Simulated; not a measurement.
Isolated molecules relaxed with PBE0-D4/def2-TZVP; ΔE leaves out vibrations. CBS: MP2 limit from def2 TZ/QZ plus the TZ coupled-cluster correction, frozen cores. This one scheme is used for every species. DFT in def2-TZVPP. B3LYP here is the variant with VWN-RPA as its local correlation; programs differ in this. HSE06 is defined as in plane-wave codes. Elements past krypton have def2 core potentials. For In outer-core shells are correlated without core-valence functions, which leaves a few kJ/mol of doubt a bond. One conformer a species, not always the lowest.

`NC#C[CH2][InH2]` + `C=CF` → `C=C(F)[CH2][InH2]` + `C#CN`  (formal exchange of groups at a C–C bond)

```
             level  ΔE (kJ/mol)  difference from CCSD(T)/CBS
       LDA (SPW92)         12.1                         12.5
            PBE-D4          6.3                          6.7
         revPBE-D4          2.2                          2.6
           BLYP-D4         -2.1                         -1.7
           PBE0-D4          2.8                          3.2
          B3LYP-D4         -3.7                         -3.3
        r2SCANh-D4          3.2                          3.6
        r2SCAN0-D4          1.7                          2.1
          HSE06-D4          3.2                          3.6
          BHLYP-D4         -7.2                         -6.8
           ωB97X-V         -7.1                         -6.7
           ωB97M-V         -5.8                         -5.4
            B2PLYP         -3.1                         -2.7
          PBE-QIDH          0.9                          1.3
               PBE          6.2                          6.6
            revPBE          4.1                          4.5
              BLYP         -1.7                         -1.3
            r2SCAN          4.2                          4.6
              PBE0          2.6                          3.0
             B3LYP         -3.8                         -3.4
           r2SCANh          3.1                          3.5
           r2SCAN0          1.6                          2.0
             HSE06          3.0                          3.4
             BHLYP         -8.0                         -7.6
         CAM-B3LYP         -8.4                         -8.0
           LC-ωPBE         -7.2                         -6.8
RPA@PBE/def2-TZVPP         -2.5                         -2.1
       HF/def2-SVP        -20.6                        -20.2
      MP2/def2-SVP         -5.9                         -5.5
     CCSD/def2-SVP        -10.8                        -10.4
     HF/def2-TZVPP        -17.3                        -16.9
    MP2/def2-TZVPP          0.5                          0.9
SCS-MP2/def2-TZVPP         -4.1                         -3.7
   CCSD/def2-TZVPP         -7.4                         -7.0
     HF/def2-QZVPP        -16.5                        -16.1
    MP2/def2-QZVPP          2.5                          2.9
SCS-MP2/def2-QZVPP         -2.4                         -2.0
      HF/CBS(def2)        -16.4                        -16.0
     MP2/CBS(def2)          3.5                          3.9
    CCSD/CBS(def2)         -4.4                         -4.0
       CCSD(T)/CBS         -0.4                            0
```

Largest T1 diagnostic among the species: 0.014.

In def2-TZVPP, CCSD(T) changes the Hartree–Fock value by +13.9 kJ/mol (the triples alone add +4.0 kJ/mol) and MP2 changes it by +17.8 kJ/mol. At CCSD(T), def2-SVP lies −6.7 kJ/mol from the extrapolated value and def2-TZVPP −3.0 kJ/mol.

CCSD(T)/CBS has its own doubt, a few kJ/mol and more with outer-core shells, so smaller differences from it don't rank the levels.

Wall-clock times of runs on species here (6 to 11 atoms): HSE06-D4/def2-TZVPP single point (2 runs), 0.6 to 1.1 s each on 2 threads; PBE0-D4/def2-TZVPP single point (4 runs), 0.6 to 3.7 s each on 2 to 4 threads; B3LYP-D4/def2-TZVPP single point (4 runs), 0.75 to 6 s each on 2 to 4 threads; wB97X-V/def2-TZVPP single point (4 runs), 1.6 to 9.5 s each on 2 to 4 threads; MP2/def2-QZVPP single point (3 runs), 5.5 to 32 s each on 2 to 4 threads; CCSD(T)/def2-QZVPP single point, 2.9 min on 2 threads. They ran on Arm Neoverse V1 or Arm Neoverse V2 (where recorded). Some hosts were shared, so the times are rough. The program was a development build.
